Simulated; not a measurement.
Species: Xe2+. Configuration: [Kr] 4d10 5s1 5p4 6p1 (not the ground configuration).

All-electron calculation, scalar-relativistic Kohn-Sham, r2SCAN, spin-polarised, spherical densities, finite nucleus; open shells are filled with parallel spins first (spin-orbit coupling, left out, can overturn this in heavy ions); meta-GGA in the generalised Kohn-Sham scheme; Fermi nuclear charge, rms radius 4.7859 fm. Program: a radial shooting solver on a logarithmic mesh with Libxc functionals.

Energy parts (hartree):
total: -7445.63878
kinetic: 7829.87921
electron-nucleus: -17967.11689
Hartree: 2877.84872
exchange-correlation: -186.24982

Orbitals (lengths in bohr, moments of r in powers of bohr; r(90%) holds 90 % of the orbital's charge):
| orbital | occ. | eigenvalue (hartree) | r(90%) | <r^2> |
|---|---|---|---|---|
| 1s up | 1 | -1266.398 | 0.0480 | 0.0009642 |
| 1s down | 1 | -1266.389 | 0.0480 | 0.0009642 |
| 2s up | 1 | -198.6306 | 0.177 | 0.01549 |
| 2s down | 1 | -198.6287 | 0.177 | 0.01549 |
| 2p up | 3 | -178.2255 | 0.163 | 0.01229 |
| 2p down | 3 | -178.2201 | 0.163 | 0.01229 |
| 3s up | 1 | -41.72554 | 0.449 | 0.1069 |
| 3s down | 1 | -41.71994 | 0.449 | 0.1068 |
| 3p up | 3 | -35.09326 | 0.456 | 0.1071 |
| 3p down | 3 | -35.08621 | 0.456 | 0.1071 |
| 3d up | 5 | -25.27178 | 0.440 | 0.09326 |
| 3d down | 5 | -25.26452 | 0.440 | 0.09323 |
| 4s up | 1 | -8.48767 | 1.03 | 0.5801 |
| 4s down | 1 | -8.47006 | 1.03 | 0.5802 |
| 4p up | 3 | -6.37419 | 1.12 | 0.6655 |
| 4p down | 3 | -6.35739 | 1.11 | 0.6633 |
| 4d up | 5 | -3.28274 | 1.33 | 0.8931 |
| 4d down | 5 | -3.25735 | 1.31 | 0.8750 |
| 5s up | 1 | -1.73043 | 2.50 | 3.420 |
| 5s down | 0 | -1.56320 | 2.54 | 3.489 |
| 5p up | 3 | -1.22178 | 2.87 | 4.466 |
| 5p down | 1 | -1.07459 | 2.98 | 4.752 |
| 6p up | 1 | -0.39900 | 6.66 | 25.19 |

The highest occupied level is 6p up at -10.857 eV. The configuration is held as typed, so some empty levels lie below it. Summed over all electrons, <r^2> = 62.64 bohr^2, which gives a Langevin (diamagnetic) susceptibility term of -49.6 x 10^-6 cm^3/mol. The density falls to 0.001 e/bohr^3 at r = 4.92 bohr.

Timing: the calculation behind this needed 0.19 s (wall time) on one thread (processor not recorded).
